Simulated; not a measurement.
The numbers below are computed, except where a source is named.
Excited configurations of U79+: one electron is placed in a higher orbital outside [Ne] 3s2. The ground configuration is [Ne] 3s2 3p1. Code: a radial shooting solver on a logarithmic mesh with Libxc functionals. Model: non-relativistic Kohn-Sham, PBE, spin-unpolarised, spherical densities, point nucleus; relativity is left out, which matters for an element this heavy. Excitation = E - E(ground); binding = E(ion) - E, where the ion is the core of charge +80; n* = 80/sqrt(2 binding) in atomic units, and the quantum defect is n - n*.

outer orbital  excitation (eV)  binding (eV)     n*  quantum defect  eigenvalue (eV)
4d                      4681.8        5567.2  3.955           0.045          -5523.7
4f                      4755.6        5493.4  3.981           0.019          -5442.5
5s                      6612.7        3636.4  4.893           0.107          -3614.7
5p                      6650.9        3598.1  4.919           0.081          -3576.1
5f                      6737.9        3511.1  4.980           0.020          -3485.9
6s                      7741.4        2507.6  5.893           0.107          -2493.6
6p                      7763.5        2485.5  5.919           0.081          -2471.4
6d                      7791.7        2457.3  5.953           0.047          -2442.4
7s                      8415.7        1833.3  6.892           0.108          -1823.3
7f                      8458.8        1790.2  6.974           0.026          -1779.1

The Delta-SCF ionisation energy is 10249.0 eV (NIST Atomic Spectra Database: 11600 eV, theoretical). Self-interaction in the functional shifts the binding energies and quantum defects, so they are the method's values and not measured ones. Relativity is left out here, which matters for elements this heavy. Spin polarisation and multiplet splitting are left out, so open shells lie too high by an amount that depends on their filling.

Beside tabulated values, note that spin-unpolarised runs miss the spin-polarisation part of the exchange energy of open shells.

Time and hardware: 12 timed runs behind this took 0.03 s of wall time each, on one thread (processor not recorded).
